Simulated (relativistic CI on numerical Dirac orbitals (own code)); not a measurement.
**One change at a time: No⁹³⁺**

Base calculation: Dirac-Coulomb-Breit CI, KLI orbitals optimised for each configuration, model QED (radiative potential, 1s self-energy scaled to tabulated hydrogen-like ionisation energies), unscaled Slater integrals.

Configuration list (outside the closed core 1s2): 2s2.2p5, 2s.2p6, 2s2.2p4.3s, 2s2.2p4.3p, 2s2.2p4.3d, 2p6.3s, 2p6.3p, 2s.2p5.3s, 2p6.3d, 2s.2p5.3p, 2s2.2p4.4s, 2s.2p5.3d, 2s2.2p4.4p, 2s2.2p4.4d, 2s2.2p4.4f, 2s2.2p3.3s2. Levels of other configurations are missing.

The lowest level and the first level of each name with at least 55 % of one term (blank where a level has no safe partner in the second run):

| Level | Base (eV) | Shift (eV) |
| --- | --- | --- |
| 2s2.2p5 2P°_3/2 | 0.0 | 0.0 |
| 2s2.2p5 2P°_1/2 | 6619.3 | -1.5 |
| 2s.2p6 2S_1/2 | 7435.0 | 0.0 |
| 2s2.2p4.3s 4P_5/2 | 15783.9 | -2.0 |
| 2s2.2p4.3s 2P_3/2 | 15801.9 | -1.9 |
| 2s2.2p4.3s 2S_1/2 | 15892.4 | -0.4 |
| 2s2.2p4.3p 2P°_1/2 | 16119.6 |  |
| 2s2.2p4.3p 4D°_7/2 | 17912.2 |  |
| 2s2.2p4.3d 2D_3/2 | 18236.7 |  |
| 2s2.2p4.3d 4F_9/2 | 18516.7 |  |
| 2s2.2p4.3d 2P_1/2 | 18540.0 |  |
| 2s2.2p4.3s 4P_3/2 | 22440.5 | -1.3 |
| 2s2.2p4.3s 2D_5/2 | 22455.5 | -1.7 |
| 2s2.2p4.3s 2P_1/2 | 22455.7 | -1.6 |

At this charge energies of transitions that change n are usually good to better than 1 %, and those within a shell (Δn = 0) to a few per cent.

Question: One thing was changed in a second run, which moved the levels as shown. Which?
A. valence Slater integrals scaled by 0.9
B. one mean potential for all configurations
C. QED terms removed
D. Breit term removed
E. only the first 3 configurations

Answer: E. Only the first 3 configurations. With fewer configurations the levels that remain lose their mixing partners.

LS names give the leading component of a level, which can be under half, so a name can repeat, a term be missing and a line seem to break the LS rules.

Of two timed runs behind this, the shorter took 0.12 s of wall time and the longer 1 s, on one thread (processor not recorded).
